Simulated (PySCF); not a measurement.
# NMR parameters from quadrupole coupling constants

[Cu(CO)2]+, C2CuO2 (charge +1 and singlet state).
Geometry (PBE0-D3(BJ)/def2-SVP, Å), atoms numbered from 1 in this order:
```
atom  x, y, z in Å
Cu1    0.0027    0.0107   -0.0004
C2     0.0040    0.0112    1.9257
O3    -0.0007    0.0120    3.0431
C4    -0.0010   -0.0091   -1.9256
O5    -0.0050   -0.0248   -3.0428
```

Computed at PBE0/pcSseg-1 (pcSseg-2 on Cu) (PySCF, non-relativistic):

```csv
atom,environment,nucleus,spin I,Q (b),CQ = χzz (MHz),η
Cu1,copper bonded to 2 C,63Cu,3/2,-0.22,54.834,0.000
O3,oxygen bonded to C,17O,5/2,-0.0256,4.427,0.000
```

Question: PQ = |CQ|√(1 + η²/3), νQ = 3|CQ|/[2I(2I − 1)], ν0 = |g|·7.62259 MHz/T·B with g(63Cu) = 1.48240, g(17O) = −0.75752: values at 16.45 T?

Answer: 
```csv
atom,PQ (MHz),νQ (MHz),ν0 (MHz),νQ/ν0
Cu1,54.83,27.42,185.88,0.147
O3,4.427,0.664,94.99,0.007
```

For Cu1: PQ = 54.83 × 1.0000, νQ = 54.83 × 0.5000, ν0 = 11.2997 MHz/T × 16.45 T.

Question: For half-integer spins with νQ below a tenth of ν0, find the second-order shift of the centre of gravity of the central transition at 16.45, 18.8 and 23.5 T.

Answer: From −(3/40)(PQ/ν0)²[I(I + 1) − 3/4]/[I(2I − 1)]², which goes as 1/B² (ppm):

```
     site  16.45 T  18.8 T  23.5 T
17O at O3      -13   -9.98   -6.39
```

Question: Take a correlation time of 20 ps, isotropic tumbling and extreme narrowing. What quadrupolar relaxation rates and linewidths follow?

Answer: Rate = (3π²/10) PQ² τc (2I + 3)/[I²(2I − 1)], the same for T1 and T2; width = rate/π.

| site | spin factor (2I + 3)/[I²(2I − 1)] | 1/T1 (s⁻¹) | T1 (ms) | linewidth (Hz) |
| --- | --- | --- | --- | --- |
| 63Cu at Cu1 | 1.333 | 237000 | 0.00421 | 75600 |
| 17O at O3 | 0.320 | 371 | 2.69 | 118 |

Isolated species at its PBE0-D3(BJ)/def2-SVP geometry, gas phase. With so small a basis the couplings can be 20 % off. Field gradients at transition-metal nuclei can change strongly with the functional.

The PBE0/pcSseg-1 Cu:pcSseg-2 NMR shielding run behind this (5 atoms in its input) needed 14 s on one thread (processor not recorded).
